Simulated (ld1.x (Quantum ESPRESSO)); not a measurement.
## thulium: ultrasoft pseudisation with PW91, scalar-relativistic reference atom.

| Item | Value |
| --- | --- |
| Element | Tm (Z = 69) |
| Generator | ld1.x (Quantum ESPRESSO) 7.5 |
| Type | ultrasoft |
| Functional | PW91 |
| Relativity | scalar-relativistic |
| Frozen core | [Kr] 4d10 |
| Valence charge | 23 |
| Reference configuration | 4f13 5s2 5p6 5d0 6s2 6p0 |
| Partial waves | 5s (bound): rcut 2.00, rcutus 2.25 bohr; 6s (bound): rcut 2.00, rcutus 2.25 bohr; 5p (bound): rcut 1.95, rcutus 2.35 bohr; 6p (bound, empty): rcut 1.95, rcutus 2.35 bohr; 5d (bound, empty): rcut 2.45, rcutus 4.02 bohr; 5d channel at 1.3 Ry: rcut 2.45, rcutus 4.02 bohr; 4f (bound): rcut 0.80, rcutus 0.90 bohr; 4f channel at 0.5 Ry: rcut 0.80, rcutus 0.90 bohr |
| Local potential | all-electron potential smoothed inside 1.95 bohr (lloc = -1) |
| Core correction | a·sin(br)/r model core, default radius (core density twice the valence density) |
| Augmentation charge | PSQ, radius 0.75 bohr |

All-electron outer shells of the reference configuration (PW91, scalar-relativistic, ld1.x):

```
shell  level (eV)  outermost node (bohr)  outermost maximum (bohr)
   4p     -326.33                   0.26                      0.49
   4d     -171.65                   0.24                      0.50
   5s      -53.43                   0.59                      1.10
   5p      -26.95                   0.63                      1.26
   6s       -3.91                   1.49                      3.33
   4f       -3.15                      –                      0.50
   6p       -1.15                   1.84                      4.67
   5d       -0.84                   0.72                      2.12
```

Is the overlap operator S = 1 + Σ q|β⟩⟨β| positive definite (Bessel basis up to 400 Ry)?

No: its lowest eigenvalue is -0.364, in the p channel, so the generalised eigenproblem breaks down once the basis is large enough.

Its largest configuration-test error is -6.2 meV (4f13 5s2 5p6 5d0 6s0 6p0). Test run stopped at test 3 of 7 (negative rho).

The ghost test of this file was not conclusive. Its overlap operator is not positive definite in a basis up to 400 Ry (lowest eigenvalue p -0.36), so the file is unfit for use: the generalised eigenproblem breaks down once the basis is large enough, and its test numbers describe a broken file.

Cost: the calculation behind this took 1.9 s on one thread (processor not recorded).
